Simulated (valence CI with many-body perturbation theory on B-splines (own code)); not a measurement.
# Rn65+: one-electron terms

Calculated by configuration interaction combined with many-body perturbation theory (CI+MBPT): three valence electrons over a frozen Dirac-Fock core [Ar], a basis of 7 s, 7 p, 8 d, 6 f, 4 g, 1 h functions for each j, with the one-electron correlation potential Σ1 (screened to all orders), the two-electron term Σ2, the three-electron term Σ3, Breit, model QED; selected single and double excitations, second order for the rest, scaled by the run's own slope (own B-spline code, finite nucleus).

No measured spectrum was set against this ion. As an estimate, large intervals hold to a few tenths of a per cent, small ones and those within an open d or f shell to about a per cent. Excitations out of the core, of the other parity, are not computed and may begin above about 284 eV (a cautious bound); beyond it only levels of the ground parity were kept, without lifetimes. Only levels of the ground parity were solved; by the run's estimate the other parity begins above the list, which can be wrong where configurations are misplaced.

These are the spectroscopic orbitals of the CI (the correlating ones are not listed), shaped by the core and the other valence electrons. h is the expectation value of the core's Dirac-Fock operator, without the valence repulsion; Σ1 is computed up to l = 3 at one energy for each symmetry, that of its lowest orbital but kept below the first core excitation, so for empty shells it is not the orbital's own correlation shift; Breit and QED include the response of the core.

| Orbital | h (hartree) | Σ1 (cm⁻¹) | Breit (cm⁻¹) | QED (cm⁻¹) | ⟨r⟩ (bohr) |
| --- | --- | --- | --- | --- | --- |
| 4s1/2 | -175.04 | -9160 | 30889 | 24482 | 0.2968 |
| 5s1/2 | -107.66 | -3519 | 14715 | 11986 | 0.4822 |
| 6s1/2 | -72.861 | -1768 | 8015 | 6697 | 0.7136 |
| 4p1/2 | -171.01 | -11869 | 49450 | 2419 | 0.2897 |
| 5p1/2 | -105.66 | -4282 | 24035 | 1214 | 0.4774 |
| 6p1/2 | -71.73 | -2114 | 13156 | 687 | 0.7110 |
| 4p3/2 | -160.81 | -10530 | 26471 | 4026 | 0.3096 |
| 5p3/2 | -100.66 | -4039 | 13123 | 2030 | 0.5021 |
| 6p3/2 | -68.916 | -2037 | 8236 | 1155 | 0.7408 |
| 3d3/2 | -286.65 | -22933 | 58310 | -3475 | 0.1362 |
| 4d3/2 | -155.5 | -11932 | 22775 | -964 | 0.2893 |
| 5d3/2 | -98.092 | -4594 | 11137 | -422 | 0.4862 |
| 3d5/2 | -280.81 | -19723 | 31699 | -354 | 0.1405 |
| 4d5/2 | -153.23 | -10952 | 12306 | 176 | 0.2946 |
| 5d5/2 | -96.951 | -4136 | 5967 | 140 | 0.4926 |
| 4f5/2 | -148.6 | -30821 | 4188 | -894 | 0.2586 |
| 5f5/2 | -94.801 | -11677 | 1813 | -417 | 0.4599 |
| 4f7/2 | -147.72 | -22419 | 753 | -353 | 0.2612 |
| 5f7/2 | -94.336 | -8583 | 471 | -141 | 0.4629 |
| 5g7/2 | -93.082 |  | 419 | -143 | 0.4108 |
| 5g9/2 | -92.85 |  | -21.3 | -2.1 | 0.4125 |

Among the shells of the start configuration 3d3, Σ1 is largest in size for 3d3/2, where it is 0.036 % of h.

Lowest root of each symmetry, sizes in configuration state functions:

| J | Parity | Roots | Reference | Variational | Second order | Change by selected CI (cm⁻¹) | Change by second order (cm⁻¹) |
| --- | --- | --- | --- | --- | --- | --- | --- |
| 1/2 | even | 2 | 54 | 2133 | 234 | -6856 | 0 |
| 3/2 | even | 5 | 90 | 3915 | 2401 | -7062 | 0 |
| 5/2 | even | 5 | 102 | 4703 | 2530 | -5092 | 0 |
| 7/2 | even | 3 | 89 | 4527 | 506 | -6043 | -1 |
| 9/2 | even | 3 | 68 | 3852 | 426 | -5806 | 0 |
| 11/2 | even | 1 | 37 | 2597 | 555 | -5815 | -1 |

The calculation behind this took 13 s of wall time on one thread of Intel Xeon at 2.3 GHz. The host was shared with other jobs.
